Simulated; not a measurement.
The gradient vanishes at this geometry of C6H6Si.

```xyz
13

Si    -1.2356     1.0936    -0.3338
C     -2.0721    -0.3291     0.4595
C     -1.0673    -0.8146    -0.2556
C      0.1257    -1.5336    -0.4384
C      1.2802    -0.9001    -0.0198
C      1.3929     0.4812     0.3552
C      0.4588     1.4931     0.2093
H     -1.8737     1.9101    -1.4063
H     -2.5950    -0.6895     1.3486
H      0.1575    -2.5260    -0.8976
H      2.2050    -1.4819    -0.0188
H      2.3973     0.7785     0.6783
H      0.8262     2.5182     0.3194
```
Charge 0, spin multiplicity 1.

### Question
Minimum or saddle, according to PBE/def2-TZVP, restricted?

### Answer
Minimum. Harmonic wavenumbers (cm⁻¹): 216, 239, 252, 360, 449, 469 (the lowest ones).
